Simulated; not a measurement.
Consider the homolysis of the C–Si bond: `NC[SiH](N)O` → `[CH2]N`• + `N[SiH]O`•.

Calculated with an electronic-structure code (gas phase, PBE0-D4/def2-TZVP geometries, no zero-point term in ΔE). CBS: MP2 limit from def2 TZ/QZ plus the TZ coupled-cluster correction, frozen cores. Functionals use def2-TZVPP. B3LYP here is the variant with VWN-RPA as its local correlation; programs differ in this. No spin–orbit coupling; open shells (•) take unrestricted orbitals. One conformer a species, not always the lowest.

```json
{"level": "PBE-D4", "ΔE (kcal/mol)": "79.0", "difference from CCSD(T)/CBS": "-7.7"}
{"level": "PBE0-D4", "ΔE (kcal/mol)": "81.0", "difference from CCSD(T)/CBS": "-5.7"}
{"level": "ωB97M-V", "ΔE (kcal/mol)": "86.7", "difference from CCSD(T)/CBS": "0.0"}
{"level": "r2SCAN", "ΔE (kcal/mol)": "76.8", "difference from CCSD(T)/CBS": "-9.9"}
{"level": "PBE0", "ΔE (kcal/mol)": "78.8", "difference from CCSD(T)/CBS": "-7.9"}
{"level": "B3LYP", "ΔE (kcal/mol)": "75.4", "difference from CCSD(T)/CBS": "-11.3"}
{"level": "HF/def2-TZVPP", "ΔE (kcal/mol)": "61.6", "difference from CCSD(T)/CBS": "-25.1"}
{"level": "MP2/def2-TZVPP", "ΔE (kcal/mol)": "87.8", "difference from CCSD(T)/CBS": "1.1"}
{"level": "SCS-MP2/def2-TZVPP", "ΔE (kcal/mol)": "87.4", "difference from CCSD(T)/CBS": "0.7"}
{"level": "CCSD/def2-TZVPP", "ΔE (kcal/mol)": "83.3", "difference from CCSD(T)/CBS": "-3.4"}
{"level": "CCSD(T)/def2-TZVPP", "ΔE (kcal/mol)": "84.9", "difference from CCSD(T)/CBS": "-1.8"}
{"level": "HF/def2-QZVPP", "ΔE (kcal/mol)": "61.2", "difference from CCSD(T)/CBS": "-25.5"}
{"level": "MP2/def2-QZVPP", "ΔE (kcal/mol)": "88.7", "difference from CCSD(T)/CBS": "2.0"}
{"level": "HF/CBS(def2)", "ΔE (kcal/mol)": "61.2", "difference from CCSD(T)/CBS": "-25.5"}
{"level": "MP2/CBS(def2)", "ΔE (kcal/mol)": "89.6", "difference from CCSD(T)/CBS": "2.9"}
{"level": "CCSD/CBS(def2)", "ΔE (kcal/mol)": "85.1", "difference from CCSD(T)/CBS": "-1.6"}
{"level": "CCSD(T)/CBS", "ΔE (kcal/mol)": "86.7", "difference from CCSD(T)/CBS": "0"}
```

Largest T1 diagnostic among the species: 0.016.

In def2-TZVPP, CCSD(T) changes the Hartree–Fock value by +23.3 kcal/mol (the triples alone add +1.6 kcal/mol) and MP2 changes it by +26.2 kcal/mol; breaking electron pairs costs correlation energy, which Hartree–Fock lacks. From PBE to PBE0 (25 % exact exchange), in def2-TZVPP and without D4, ΔE moves by +2.4 kcal/mol.

CCSD(T)/CBS has its own doubt, a few kJ/mol and more with outer-core shells, so smaller differences from it don't rank the levels.

Wall times of runs on species here (6 to 13 atoms): PBE0-D4/def2-TZVPP single point (3 runs), 2.4 to 2.7 s each on 2 to 4 threads; PBE-D4/def2-TZVPP single point (3 runs), 2 to 2.9 s each on 2 to 4 threads; wB97M-V/def2-TZVPP single point (3 runs), 7.5 to 11 s each on 2 to 4 threads; MP2/def2-QZVPP single point (3 runs), 9.5 to 23 s each on 2 to 4 threads; PBE0-D4/def2-TZVP vibrational analysis (2 runs), 26 to 54 s each on 2 threads; CCSD(T)/def2-TZVPP single point (3 runs), 11 s to 3.2 min each on 2 to 4 threads. The processor was Arm Neoverse V2 (where recorded). Some hosts were shared with other jobs. The program was a development build.
